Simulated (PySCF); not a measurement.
Ranking problems on computed properties.

Species are written as SMILES; each is one conformer at its optimised geometry, gas phase, non-relativistic unless stated. Electronic properties by PySCF.

Dipoles, sizes and rotational constants follow the conformer. The torsions of the flexible species, by atom-mapped SMILES:
- `[CH3:1][CH2:2][C@H:3]([CH3:4])[n:5]1[n:6][cH:7][cH:8][c:9]1[CH3:10]`: C1–C2–C3–C4 -175°, C2–C3–N5–N6 59°
- `[N:1]#[C:2][CH2:3]/[C:4](=[CH:5]/[SiH3:6])[CH2:7][SiH3:8]`: C2–C3–C4–C5 -115°, C3–C4–C7–Si8 81°
- `[CH:1]#[C:2][CH2:3][N:4]([CH2:5][CH2:6][CH3:7])/[N:8]=[CH:9]/[CH3:10]`: C2–C3–N4–C5 92°, C3–N4–C5–C6 -66°, N4–C5–C6–C7 -65°, C3–N4–N8–C9 -5°
- `[CH2:1]=[CH:2][CH2:3][N:4](/[N:5]=[CH:6]\[CH3:7])[CH:8]1[CH2:9][CH2:10]1`: C1–C2–C3–N4 -121°, C2–C3–N4–N5 -92°, C3–N4–N5–C6 163°, C3–N4–C8–C9 63°
- `[CH3:1][CH2:2][N:3]([S:4]([CH3:5])(=[O:6])=[O:7])[S:8](=[O:9])(=[O:10])[F:11]`: C1–C2–N3–S4 -66°, C2–N3–S4–C5 -133°, C2–N3–S8–O9 171°
- `[CH3:1][C@@H:2]([C:3]#[N:4])[CH2:5][CH2:6][S@@:7]([CH3:8])=[O:9]`: C1–C2–C5–C6 178°, C2–C5–C6–S7 -62°, C5–C6–S7–C8 -165°
- `[CH2:1]=[CH:2][SiH2:3][N:4]([SiH3:5])[C:6]1=[CH:7][CH2:8]1`: C1–C2–Si3–N4 -4°, C2–Si3–N4–Si5 91°, Si3–N4–C6–C7 172°
- `[O:1]=[S:2](=[O:3])([O-:4])[C:5]([F:6])([F:7])[C:8]([F:9])([F:10])[C:11]([F:12])([F:13])[F:14]`: O1–S2–C5–F6 48°, S2–C5–C8–F9 -73°, C5–C8–C11–F12 49°

The conformers of `Cl[Si@@H]1CC=CCC1`, `C1=NN(C2CCCC2)CC1` and `C=CC1=NN(C(C)C)CC1` aren't listed.

Question: Rank by HOMO energy, highest first (PBE0/pcSseg-1 at GFN2-xTB geometries).
A. `Cl[Si@@H]1CC=CCC1`
B. `N#CC/C(=C/[SiH3])C[SiH3]`
C. `C1=NN(C2CCCC2)CC1`
D. `C#CCN(CCC)/N=C/C`
E. `c1cc(n(n1)[C@H](CC)C)C`

Answer: C (-5.56 eV), D (-5.82 eV), E (-6.70 eV), A (-7.24 eV), B (-7.65 eV).

Question: Rank by dipole moment, lowest first (PBE0/pcSseg-1 at GFN2-xTB geometries).
A. `CCN(S(C)(=O)=O)S(=O)(=O)F`
B. `C#CCN(CCC)/N=C/C`
C. `CC[C@H](C)N1N=CC=C1C`
D. `C=CCN(/N=C\C)C1CC1`

Answer: B (1.29 D), D (1.93 D), C (2.47 D), A (3.42 D).

Question: Rank by HOMO–LUMO gap, highest first (PBE0/pcSseg-1 at GFN2-xTB geometries).
A. `C=CCN(/N=C\C)C1CC1`
B. `N#CC/C(=C/[SiH3])C[SiH3]`
C. `C[C@@H](C#N)CC[S@@](C)=O`
D. `C#CCN(CCC)/N=C/C`
E. `CCN(S(C)(=O)=O)S(=O)(=O)F`
F. `CC[C@H](C)n1nccc1C`
G. `C=CC1=NN(C(C)C)CC1`
H. `Cl[Si@@H]1CC=CCC1`

Answer: E (9.41 eV), H (7.64 eV), F (7.41 eV), C (7.23 eV), B (6.76 eV), D (6.51 eV), A (6.12 eV), G (4.74 eV).

Question: Rank by smallest rotational constant, lowest first (GFN2-xTB).
A. `C=CCN(/N=C\C)C1CC1`
B. `CC[C@H](C)N1N=CC=C1C`
C. `FC(C(S([O-])(=O)=O)(F)F)(C(F)(F)F)F`
D. `C#CCN(CCC)/N=C/C`
E. `N#CC/C(=C/[SiH3])C[SiH3]`
F. `C=C[SiH2]N([SiH3])C1=CC1`
G. `F[C@@H]1C=CS[C]1F` [radical]

Answer: C (0.530 GHz), E (0.644 GHz), A (0.741 GHz), D (0.844 GHz), F (0.907 GHz), B (1.015 GHz), G (1.437 GHz).

Question: By how much do the two ends of that ranking differ?

Answer: By 0.907 GHz, between `F[C]1SC=C[C@H]1F` [doublet state] and `O=S(=O)([O-])C(F)(F)C(F)(F)C(F)(F)F`.

Time and hardware: 12 timed runs behind this (inputs of 10 to 24 atoms) needed 27 s to 2.9 min of wall time each (median 66 s), on one thread of various AMD EPYC, Arm Neoverse and Intel Xeon processors (where recorded). Some hosts were shared with other jobs, which can slow a run.
